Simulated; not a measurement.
The numbers below are computed, except where a source is named.
Species: Br V. Configuration: [Ar] 3d10 4s2 4f1 (not the ground configuration).

Level of theory: Dirac Kohn-Sham, B86b exchange with PBE correlation, spin-unpolarised, spherical densities, point nucleus; open shells are shared between the two j in proportion to 2j + 1 (a radial shooting solver on a logarithmic mesh with Libxc functionals).

Energy parts (eV):
part                       energy
total                  -70789.282
kinetic                 72596.436
electron-nucleus      -169097.156
Hartree                 28182.239
exchange-correlation    -2470.801

Orbitals (lengths in bohr, moments of r in powers of bohr):
| orbital | occ. | eigenvalue (eV) | <r^4> | <r^2> |
|---|---|---|---|---|
| 1s1/2 | 2 | -13379.70 | 0.00001560 | 0.002460 |
| 2s1/2 | 2 | -1795.041 | 0.003096 | 0.04228 |
| 2p1/2 | 2 | -1622.817 | 0.002131 | 0.03249 |
| 2p3/2 | 4 | -1575.269 | 0.002304 | 0.03394 |
| 3s1/2 | 2 | -299.4276 | 0.1922 | 0.3483 |
| 3p1/2 | 2 | -239.4544 | 0.2199 | 0.3612 |
| 3p3/2 | 4 | -232.5853 | 0.2363 | 0.3745 |
| 3d3/2 | 4 | -128.4690 | 0.3633 | 0.4153 |
| 3d5/2 | 6 | -127.3670 | 0.3725 | 0.4207 |
| 4s1/2 | 2 | -72.1656 | 8.995 | 2.464 |
| 4f5/2 | 0.428571 | -19.3700 | 218.6 | 11.88 |
| 4f7/2 | 0.571429 | -19.3685 | 218.7 | 11.88 |

The highest occupied level is 4f7/2 at -19.368 eV. Summed over all electrons, <r^2> = 24.20 bohr^2, which gives a Langevin (diamagnetic) susceptibility term of -19.2 x 10^-6 cm^3/mol. The density falls to 0.001 e/bohr^3 at r = 4.12 bohr.

Timing: the calculation behind this took 0.11 s of wall time on one thread (processor not recorded).
